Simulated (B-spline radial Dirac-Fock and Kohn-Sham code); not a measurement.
The computed values come from a radial B-spline solver: ΔSCF Dirac-Fock with Breit, self-energy and vacuum polarisation, finite nucleus, configuration average. Free neutral atoms.

**Question.** Order these X-ray lines by photon energy, lowest first.
A. Sn Kβ2'
B. Cs Kα2
C. La Kβ3
D. Tb Kβ2'
E. Re Kα1
F. Es Lγ4

**Answer.** F (26523.7 eV), A (29104.8 eV), B (30622.1 eV), C (37714.5 eV), D (51702.4 eV), E (61136.6 eV).
